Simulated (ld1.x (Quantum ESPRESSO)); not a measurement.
# Building the TM potential for gold (Au) (PBE, scalar-relativistic).

ld1.x (Quantum ESPRESSO) 7.5 was run on this input:

```
&input
   title='Au', zed=79., rel=1, dft='PBE', iswitch=3,
   config='[Xe] 4f14 5d10 5f-2 6s1 6p0',
   nld=4, rlderiv=1.70, eminld=-10.0, emaxld=5.0, deld=0.04
 /
 &inputp
   pseudotype=2, tm=.true., lloc=3,
   nlcc=.true., new_core_ps=.true.,
   file_pseudopw='Au.UPF', file_wfcaegen='ae.wfc', file_wfcncgen='nc.wfc', file_beta='beta', file_chi='chi'
 /
4
5S  1  0   2.00   0.00  0.95  0.95  0.0
5P  2  1   6.00   0.00  1.55  1.55  0.0
5D  3  2  10.00   0.00  1.55  1.55  0.0
5F  4  3  -2.00   0.05  1.40  1.40  0.0
 &test
   configts(1)='5s2 5p6 5d10 6s1 6p0'
 /
```

Command:

```bash
ld1.x < Au.in > Au.out
```

The program printed (shortened: banner, matrices, multipoles, cross overlaps and the repeated all-electron block are left out):

```
Program LD1 v.7.5
     --------------------------- All-electron run ----------------------------

     Au
     scalar relativistic calculation

     atomic number is 79.00
     dft =PBE   lsd =0 sic =0 latt =0  beta=0.20 tr2=1.0E-14
     Exchange-correlation= PBE
                           (   1   4   3   4   0   0   0)
     mesh =1279 r(mesh) = 100.03820 a.u. xmin = -7.00 dx = 0.01250
     1 Ry =  13.60569312 eV, c = 137.03599908

     n l     nl                  e(Ry)          e(Ha)          e(eV)
     1 0     1S 1( 2.00)     -5937.8510     -2968.9255    -80788.5789
     2 0     2S 1( 2.00)     -1047.6448      -523.8224    -14253.9334
     2 1     2P 1( 6.00)      -905.5357      -452.7678    -12320.4405
     3 0     3S 1( 2.00)      -247.2699      -123.6349     -3364.2783
     3 1     3P 1( 6.00)      -206.0597      -103.0298     -2803.5848
     4 0     4S 1( 2.00)       -53.6700       -26.8350      -730.2170
     4 1     4P 1( 6.00)       -40.1602       -20.0801      -546.4072
     3 2     3D 1(10.00)      -162.0868       -81.0434     -2205.3027
     5 0     5S 1( 2.00)        -7.9649        -3.9825      -108.3683
     5 1     5P 1( 6.00)        -4.3939        -2.1969       -59.7817
     4 2     4D 1(10.00)       -23.9531       -11.9765      -325.8979
     4 3     4F 1(14.00)        -5.9624        -2.9812       -81.1221
     5 2     5D 1(10.00)        -0.5054        -0.2527        -6.8769
     6 0     6S 1( 1.00)        -0.4235        -0.2117        -5.7619
     6 1     6P 1( 0.00)        -0.0566        -0.0283        -0.7702

     final scf error:  3.7E-15 reached in  36 iterations

     Etot =  -38023.750736 Ry,  -19011.875368 Ha, -517339.483893 eV

     Ekin =   42555.914499 Ry,   21277.957249 Ha,  579002.713236 eV
     Encl =  -94627.523971 Ry,  -47313.761986 Ha,-1287473.052139 eV
     Eh   =   14772.435361 Ry,    7386.217681 Ha,  200989.222207 eV
     Exc  =    -724.576625 Ry,    -362.288312 Ha,   -9858.367198 eV

     normalization and overlap integrals

     s(1S/1S) =  1.000000  <r> =   0.0169  <r2> =    0.0004  r(max) =   0.0104
     s(2S/2S) =  1.000000  <r> =   0.0711  <r2> =    0.0060  r(max) =   0.0604
     s(2P/2P) =  1.000000  <r> =   0.0642  <r2> =    0.0050  r(max) =   0.0501
     s(3S/3S) =  1.000000  <r> =   0.1838  <r2> =    0.0386  r(max) =   0.1704
     s(3P/3P) =  1.000000  <r> =   0.1851  <r2> =    0.0397  r(max) =   0.1683
     s(4S/4S) =  1.000000  <r> =   0.4070  <r2> =    0.1869  r(max) =   0.3841
     s(4P/4P) =  1.000000  <r> =   0.4335  <r2> =    0.2136  r(max) =   0.4038
     s(3D/3D) =  1.000000  <r> =   0.1677  <r2> =    0.0329  r(max) =   0.1378
     s(5S/5S) =  1.000000  <r> =   0.9270  <r2> =    0.9644  r(max) =   0.8441
     s(5P/5P) =  1.000000  <r> =   1.0731  <r2> =    1.3040  r(max) =   0.9565
     s(4D/4D) =  1.000000  <r> =   0.4584  <r2> =    0.2428  r(max) =   0.4088
     s(4F/4F) =  1.000000  <r> =   0.4987  <r2> =    0.3015  r(max) =   0.3746
     s(5D/5D) =  1.000000  <r> =   1.6193  <r2> =    3.1846  r(max) =   1.2129
     s(6S/6S) =  1.000000  <r> =   2.8675  <r2> =    9.5123  r(max) =   2.3234
     s(6P/6P) =  1.000000  <r> =   5.0740  <r2> =   31.4105  r(max) =   3.6439

     ------------------------ End of All-electron run ------------------------

     --------------------- Generating NC pseudopotential ---------------------

      Generating local pot.: lloc=3, matching radius rcloc =   1.4000

      Computing core charge for nlcc:

       r > 0.74 : true rho core
      Core charge pseudized with two Bessel functions
      Integrated core pseudo-charge :  32.93

      Wfc   5S  rcut= 0.957  Using Troullier-Martins method

      Wfc   5P  rcut= 1.538  Using Troullier-Martins method

      Wfc   5D  rcut= 1.538  Using Troullier-Martins method

     ------------------- End of pseudopotential generation -------------------

     Computing logarithmic derivative in   1.71056
     Computing logarithmic derivative in   1.71056
     Computing the partial wave expansion
     R is outside the sphere for l=    0 j= 0.00
     R is outside the sphere for l=    1 j= 0.00
     R is outside the sphere for l=    2 j= 0.00
       no projector for channel:   3

     ---------------------- Testing the pseudopotential ----------------------

     Au
     scalar relativistic calculation

     atomic number is 79.00   valence charge is 19.00
     dft =PBE   lsd =0 sic =0 latt =0  beta=0.20 tr2=1.0E-14
     mesh =1279 r(mesh) = 100.03820 xmin = -7.00 dx = 0.01250

     n l     nl             e AE (Ry)        e PS (Ry)    De AE-PS (Ry)
     1 0     5S   1( 2.00)       -7.96492       -7.96513        0.00021
     2 1     5P   1( 6.00)       -4.39388       -4.39389        0.00001
     3 2     5D   1(10.00)       -0.50544       -0.50545        0.00000
     2 0     6S   1( 1.00)       -0.42349       -0.34771       -0.07579  !
     3 1     6P   1( 0.00)       -0.05661       -0.05032       -0.00629  !

     eps = 5.3E-15  iter = 11

     Etot =  -38023.750736 Ry,  -19011.875368 Ha, -517339.483893 eV
     Etotps =  -419.937450 Ry,    -209.968725 Ha,   -5713.540080 eV

     Ekin =      86.615489 Ry,      43.307744 Ha,    1178.463763 eV
     Encl =    -592.923092 Ry,    -296.461546 Ha,   -8067.129630 eV
     Ehrt =     231.670869 Ry,     115.835435 Ha,    3152.042752 eV
     Ecxc =    -179.134546 Ry,     -89.567273 Ha,   -2437.249665 eV
     (Ecc =    -146.404588 Ry,     -73.202294 Ha,   -1991.935895 eV)
     Epseu=      33.833829 Ry,      16.916915 Ha,     460.332700 eV

     ---------------------- End of pseudopotential test ----------------------
```

Note: ghost state, extra bound levels that the all-electron valence spectrum of the same l lacks: s at -158.3 eV. A true bound ghost makes a file unfit for plane-wave use. The potential misses its own reference levels by up to 1.0 eV, so it is not fit for use. ld1.x takes every shell without a wave as core, so the model core holds the 6s electrons as well and exchange and correlation see them twice. This cancels in the reference configuration, but the file is broken for other ones, and its errors say nothing about a proper core correction.

Generation and configuration tests took about 2.2 s on one core of a shared server CPU.
